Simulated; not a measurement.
Reactions of `[AlH2][NH][SiH2]Cl`.

Computed with an electronic-structure code on PBE0-D4/def2-TZVP structures; ΔE is electronic, products minus reactants. CBS: MP2 limit from def2 TZ/QZ plus the TZ coupled-cluster correction, frozen cores. This one scheme is used for every species. Functionals use def2-TZVPP. For Br, Ge, Se outer-core shells are correlated without core-valence functions, which leaves a few kJ/mol of doubt a bond. Scalar relativity is left out up to krypton. One conformer a species, not always the lowest.

| reaction | CCSD(T)/CBS(def2) (kJ/mol) |
| --- | --- |
| `[AlH2][NH][SiH2]Cl` + `CC(N)F` → `NC(F)[SiH2]Cl` + `C[NH][AlH2]` | ? |
| `[AlH2][NH][SiH2]Cl` + `CCSSCC` → `C[SiH](Cl)[NH][AlH2]` + `CCSSC` | -45 |
| `[AlH2][NH][SiH2]Cl` + `CC[NH][GeH3]` → `CC[N]([GeH3])[SiH2]Cl` + `[NH2][AlH2]` | -9 |
| `[AlH2][NH][SiH2]Cl` + `OB(Cl)O[SiH3]` → `[AlH2][NH][SiH2]O[SiH3]` + `OB(Cl)Cl` | 37 |
| `[AlH2][NH][SiH2]Cl` + `O=C([SiH3])O[SiH3]` → `O=[C]([AlH2])O[SiH3]` + `[SiH3]N[SiH2]Cl` | 47 |
| `[AlH2][NH][SiH2]Cl` + `[NH2][AlH][CH2][SiH3]` → `[NH2][AlH][AlH2]` + `[SiH3]CN[SiH2]Cl` | ? |
| `[AlH2][NH][SiH2]Cl` + `C[SiH2]P` → `[AlH2][SiH2]P` + `CN[SiH2]Cl` | ? |
| `[AlH2][NH][SiH2]Cl` + `CCCOC` → `CO[CH2][AlH2]` + `CCN[SiH2]Cl` | 170 |
| `[AlH2][NH][SiH2]Cl` + `[SiH3][SiH2]Br` → `Cl[SiH2]Br` + `[AlH2][NH][SiH2][SiH3]` | 22 |
| `[AlH2][NH][SiH2]Cl` + `[CH3][AlH][C](=N)[SeH]` → `N=C([SeH])[SiH2]Cl` + `[CH3][AlH][NH][AlH2]` | -19 |

(1) Fill in the missing values. (An estimate is asked.)

Largest T1 diagnostic: 0.016, for `O=[C]([AlH2])O[SiH3]`.

## Answers

(1) Computed: `[AlH2][NH][SiH2]Cl` + `CC(N)F` → `NC(F)[SiH2]Cl` + `C[NH][AlH2]`: +158.9 kJ/mol; `[AlH2][NH][SiH2]Cl` + `[NH2][AlH][CH2][SiH3]` → `[NH2][AlH][AlH2]` + `[SiH3]CN[SiH2]Cl`: +214.9 kJ/mol; `[AlH2][NH][SiH2]Cl` + `C[SiH2]P` → `[AlH2][SiH2]P` + `CN[SiH2]Cl`: +183.8 kJ/mol.

Wall-clock times of runs on species here (5 to 16 atoms): PBE0-D4/def2-TZVPP single point (31 runs), 1.5 to 5.5 s each on 2 to 4 threads, plus one NVIDIA H100 GPU for 2 of the runs; PBE0-D4/def2-TZVP vibrational analysis (23 runs), 38 s to 3.6 min each on 2 to 4 threads, plus one NVIDIA H100 GPU for 3 of the runs. They ran on various AMD EPYC, Arm Neoverse and Intel Xeon processors (where recorded). Some hosts and some GPUs were shared, and the program was a development build.
